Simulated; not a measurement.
Family: Si29H36 with surface Si-H replaced by Si-Br. Gas-phase values, no solvent. Each species was relaxed from one start; no search for lower structures was made at this level.

The HOMO from two functionals at the same geometries (PBE-D3(BJ)/def2-SVP), both: PBE-D3(BJ)/def2-SVP and PBE0-D3(BJ)/def2-SVP.

```json
[
 {"species": "0 of 12 monohydride sites (Si29H36 nanodot)", "PBE0-D3(BJ)/def2-SVP (eV)": "-7.17"},
 {"species": "1 of 12 monohydride sites (Si29H35(Br)1 nanodot, groups spread as far apart as possible)", "PBE0-D3(BJ)/def2-SVP (eV)": "-7.17"},
 {"species": "2 of 12 monohydride sites (Si29H34(Br)2 nanodot, groups spread as far apart as possible)", "PBE0-D3(BJ)/def2-SVP (eV)": "-7.17"},
 {"species": "4 of 12 monohydride sites (Si29H32(Br)4 nanodot, groups spread as far apart as possible)", "PBE0-D3(BJ)/def2-SVP (eV)": "-7.28"}
]
```

What does PBE-D3(BJ)/def2-SVP give for each?


- 0 of 12 monohydride sites (Si29H36 nanodot): -6.21
- 1 of 12 monohydride sites (Si29H35(Br)1 nanodot, groups spread as far apart as possible): -6.18
- 2 of 12 monohydride sites (Si29H34(Br)2 nanodot, groups spread as far apart as possible): -6.17
- 4 of 12 monohydride sites (Si29H32(Br)4 nanodot, groups spread as far apart as possible): -6.26
Over these rows, drawn at random from the members with no instability flagged (it was tested for open shells, ions and some series alone), PBE minus PBE0-D3(BJ): mean +0.99 eV, from +0.96 eV to +1.02 eV.
